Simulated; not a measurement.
Total energies of Cu(NH3)(vinyl) (C2H6CuN) from the program at PBE0-D4/def2-TZVP, gas phase (1 Eh = 27.2114 eV = 2625.5 kJ/mol). The reference geometry is relaxed at PBE-D4/def2-SVP.

```json
{"state": "charge 0 singlet", "geometry": "reference", "energy (Eh)": "-1774.73550"}
{"state": "charge 1 doublet", "geometry": "reference", "energy (Eh)": "-1774.45576"}
{"state": "charge 0 triplet", "geometry": "relaxed at PBE-D4/def2-SVP", "energy (Eh)": "-1774.64931"}
{"state": "free Cu atom (doublet)", "geometry": "–", "energy (Eh)": "-1640.24417"}
{"state": "free N atom (quartet)", "geometry": "–", "energy (Eh)": "-54.54382"}
{"state": "free H atom (doublet)", "geometry": "–", "energy (Eh)": "-0.50104"}
{"state": "free C atom (triplet)", "geometry": "–", "energy (Eh)": "-37.80537"}
```

Task: Work out the vertical ionisation energy to the doublet.

Result: E(charge 1 doublet) − E(charge 0 singlet) = -1774.45576 − (-1774.73550) = 0.27974 Eh = 7.61 eV. For comparison, −ε of the highest occupied level is 5.59 eV at this level, 2.02 eV less.

Task: Which of the charge 0 states is lowest, and how far above it are the others?

Result: The singlet. triplet: -1774.64931 − (-1774.73550) = 0.08619 Eh = 226.3 kJ/mol.

Task: What is the binding energy per atom against free atoms?

Result: Atoms: 1 × (-1640.24417) + 1 × (-54.54382) + 6 × (-0.50104) + 2 × (-37.80537) = -1773.40497 Eh. Binding: -1773.40497 − (-1774.73550) = 1.33053 Eh = 36.21 eV, or 3.62 eV for each of 10 atoms (no zero-point energy, no counterpoise term).

Run times: 3 timed runs behind this (PBE0-D4/def2-TZVP single point; inputs of 10 atoms) needed 2.3 to 13 s of wall time each, on 4 threads of Arm Neoverse V1. Launch command: `dft run in.yaml --threads 4 --pin off --events-out ev --progress --plain --max-ram 3916MiB`. The hosts were shared with other jobs. The program was a development build.
